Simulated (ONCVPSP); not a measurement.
# Logarithmic derivatives: V, ONCV

ONCVPSP 4.0.1 input, shortened (lines: element, Z, core and valence counts, functional; n l f; lmax; l rc ep ncon nbas qcut; lloc lpopt rc5 dvloc0; l nproj debl; icmod fcfact rcfact), Wu-Cohen, scalar-relativistic:

```
  V 23.00    3    4  -118130      upf
    1    0    2.00
    2    0    2.00
    2    1    6.00
    3    0    2.00
    3    1    6.00
    3    2    4.00
    4    0    1.00
    2
    0    1.85    0.00    5   10    6.20
    1    1.00    0.00    3    6    8.30
    2    2.25    0.00    5   10    6.30
    4    4    0.80    0.00
    0    2    3.10
    1    3    2.00
    2    2    3.90
    0    0.00    0.00
```

The phase is arctan(r·R′/R) of the radial function R(r), unwrapped; energies in Ha, scanned from -4 to 5 Ha. A pole is an energy at which the radial function vanishes at the test radius. The pseudo phase is shifted by a multiple of π to meet the all-electron one at the reference energy, and phase errors are pseudo minus all-electron; the curves can meet again beyond the range given. Levels narrower than the energy grid can be missing from the lists of poles.

```json
{"channel": "s", "radius (bohr)": "1.88", "reference energy (Ha)": "-0.14", "poles, all-electron": "-2.29, 3.94", "poles, pseudo": "-2.29, 3.79", "unbroken range about the reference energy with phases within 0.05 rad": "the whole range", "phase error 1 Ha above the reference energy (rad)": "-0.002"}
{"channel": "p", "radius (bohr)": "1.01", "reference energy (Ha)": "-1.49", "poles, all-electron": "3.18", "poles, pseudo": "3.18", "unbroken range about the reference energy with phases within 0.05 rad": "the whole range", "phase error 1 Ha above the reference energy (rad)": "+0.000"}
{"channel": "d", "radius (bohr)": "2.29", "reference energy (Ha)": "-0.09", "poles, all-electron": "0.14, 3.17", "poles, pseudo": "0.14, 3.17", "unbroken range about the reference energy with phases within 0.05 rad": "below 1.0", "phase error 1 Ha above the reference energy (rad)": "+0.036"}
```

Phases in the d channel:

```json
{"E (Ha)": "-3.98", "all-electron": "1.390", "pseudo": "1.390"}
{"E (Ha)": "-3.74", "all-electron": "1.383", "pseudo": "1.383"}
{"E (Ha)": "-3.50", "all-electron": "1.376", "pseudo": "1.376"}
{"E (Ha)": "-3.26", "all-electron": "1.368", "pseudo": "1.367"}
{"E (Ha)": "-3.02", "all-electron": "1.358", "pseudo": "1.358"}
{"E (Ha)": "-2.78", "all-electron": "1.347", "pseudo": "1.347"}
{"E (Ha)": "-2.54", "all-electron": "1.335", "pseudo": "1.335"}
{"E (Ha)": "-2.30", "all-electron": "1.320", "pseudo": "1.320"}
{"E (Ha)": "-2.06", "all-electron": "1.303", "pseudo": "1.303"}
{"E (Ha)": "-1.82", "all-electron": "1.281", "pseudo": "1.281"}
{"E (Ha)": "-1.58", "all-electron": "1.253", "pseudo": "1.254"}
{"E (Ha)": "-1.34", "all-electron": "1.216", "pseudo": "1.217"}
{"E (Ha)": "-1.10", "all-electron": "1.163", "pseudo": "1.164"}
{"E (Ha)": "-0.86", "all-electron": "1.078", "pseudo": "1.079"}
{"E (Ha)": "-0.62", "all-electron": "0.911", "pseudo": "0.913"}
{"E (Ha)": "-0.38", "all-electron": "0.421", "pseudo": "0.425"}
{"E (Ha)": "-0.14", "all-electron": "-0.919", "pseudo": "-0.919"}
{"E (Ha)": "0.10", "all-electron": "-1.526", "pseudo": "-1.525"}
{"E (Ha)": "0.34", "all-electron": "-1.770", "pseudo": "-1.767"}
{"E (Ha)": "0.58", "all-electron": "-1.981", "pseudo": "-1.971"}
{"E (Ha)": "0.82", "all-electron": "-2.296", "pseudo": "-2.271"}
{"E (Ha)": "1.06", "all-electron": "-2.925", "pseudo": "-2.866"}
{"E (Ha)": "1.30", "all-electron": "-3.725", "pseudo": "-3.674"}
{"E (Ha)": "1.54", "all-electron": "-4.159", "pseudo": "-4.135"}
{"E (Ha)": "1.78", "all-electron": "-4.364", "pseudo": "-4.352"}
{"E (Ha)": "2.02", "all-electron": "-4.479", "pseudo": "-4.472"}
{"E (Ha)": "2.26", "all-electron": "-4.554", "pseudo": "-4.550"}
{"E (Ha)": "2.50", "all-electron": "-4.608", "pseudo": "-4.605"}
{"E (Ha)": "2.74", "all-electron": "-4.650", "pseudo": "-4.649"}
{"E (Ha)": "2.98", "all-electron": "-4.686", "pseudo": "-4.685"}
{"E (Ha)": "3.22", "all-electron": "-4.719", "pseudo": "-4.718"}
{"E (Ha)": "3.46", "all-electron": "-4.751", "pseudo": "-4.750"}
{"E (Ha)": "3.70", "all-electron": "-4.784", "pseudo": "-4.784"}
{"E (Ha)": "3.94", "all-electron": "-4.821", "pseudo": "-4.821"}
{"E (Ha)": "4.18", "all-electron": "-4.867", "pseudo": "-4.866"}
{"E (Ha)": "4.42", "all-electron": "-4.930", "pseudo": "-4.928"}
{"E (Ha)": "4.66", "all-electron": "-5.030", "pseudo": "-5.024"}
{"E (Ha)": "4.90", "all-electron": "-5.222", "pseudo": "-5.203"}
```

The ONCVPSP run behind this took 3.7 s on one thread (processor not recorded).
